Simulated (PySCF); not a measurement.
**Broadened absorption spectrum of (H2Al-mu-NHMe)2**

Compound: (H2Al-mu-NHMe)2, C2H12Al2N2.
Z-matrix (Å and degrees, PBE0-D3(BJ)/def2-SVP geometry), rows numbered from 1:
```
Al
H   1  1.5977
H   1  1.5971  2  123.34
N   1  1.9707  2  110.42  3  -131.89
C   4  1.4688  1  118.26  2   125.92
Al  4  1.9718  1   91.21  2  -110.77
H   6  1.5972  4  110.13  1   110.61
H   6  1.5973  4  109.24  1  -110.70
N   1  1.9706  2  109.34  3   131.96
C   9  1.4691  1  118.13  2   -11.48
H   4  1.0223  1  109.54  2     0.34
H   5  1.1018  4  111.89  1   -65.84
H   5  1.1019  4  111.92  1   172.42
H   5  1.0995  4  109.54  1    53.25
H   9  1.0219  1  109.40  2  -136.82
H  10  1.1018  9  111.88  1   -64.72
H  10  1.1020  9  111.89  1   173.53
H  10  1.0995  9  109.57  1    54.41
```

Method: TDDFT PBE0/def2-SVPD, vertical, gas phase, core orbitals frozen in the response (PySCF 2.14.0, density-fitted response routines).

Computed states:

```csv
state,E (eV),f
S1,6.31,0.0000
S2,6.53,0.0002
S3,6.58,0.0000
S4,6.86,0.015
S5,6.98,0.0002
S6,7.09,0.108
S7,7.19,0.0007
S8,7.49,0.0002
S9,7.50,0.157
S10,7.65,0.0004
S11,7.67,0.020
S12,7.74,0.150
S13,7.78,0.0007
S14,7.78,0.0003
S15,7.88,0.0012
```

Each state is given a Gaussian of 0.3 eV full width at half maximum, with ε(max) = 2.175×10⁸ f / Δν̃ (Δν̃ the width in cm⁻¹). The width is an assumption, not a result. The curve ends short of the highest state used, and states not computed would add to its high-energy end.

(1) Give the broadened spectrum and its maxima.

(2) Coming from long wavelengths, where does ε first pass 100 L mol⁻¹ cm⁻¹?

(3) On this curve, what absorbance would a 10⁻⁴ mol/L sample give at 193 nm over a 1 cm path?

Answers

(1) 
E (eV), ε (L mol⁻¹ cm⁻¹) and a bar:
```
     5.86          0 
     5.89          0 
     5.92          0 
     5.96          0 
     5.99          0 
     6.02          0 
     6.05          0 
     6.09          0 
     6.12          0 
     6.15          0 
     6.19          0 
     6.22          1 
     6.25          1 
     6.29          2 
     6.32          4 
     6.35          6 
     6.39          9 
     6.42         13 
     6.45         19 
     6.48         29 
     6.52         54 
     6.55         87 
     6.58        140 
     6.62        257 #
     6.65        391 #
     6.68        576 ##
     6.72        917 ###
     6.75       1255 ####
     6.78       1681 #####
     6.81       2213 #######
     6.85       3130 #########
     6.88       3999 ############
     6.91       5028 ###############
     6.95       6585 ####################
     6.98       7780 #######################
     7.01       8856 ##########################
     7.05       9856 #############################
     7.08      10128 ##############################
     7.11       9935 #############################
     7.15       9052 ###########################
     7.18       8112 ########################
     7.21       7170 #####################
     7.24       6455 ###################
     7.28       6195 ##################
```

Maxima: 175 nm (7.08 eV), ε about 10000, made up of S6 (96%) (ε in L mol⁻¹ cm⁻¹; maxima over ε = 5, shares over 10%). At its high-energy end, 7.28 eV, the curve is still rising (ε about 6200, from S6 and S9).

(2) At about 189 nm (6.56 eV), 0.25 eV above S1.

(3) 193 nm is 6.424 eV, where ε is about 14 L mol⁻¹ cm⁻¹, so A = ε c l ≈ 0.0014 (Beer–Lambert, with the gas-phase spectrum and the assumed width).

One conformer stands for the species.

Run time: the TDDFT PBE0/def2-SVPD run behind this (18 atoms in its input) took 51 s of wall time on one thread of Arm Neoverse V1, with a peak memory of 0.95 GiB. The host was shared, so the time is rough.
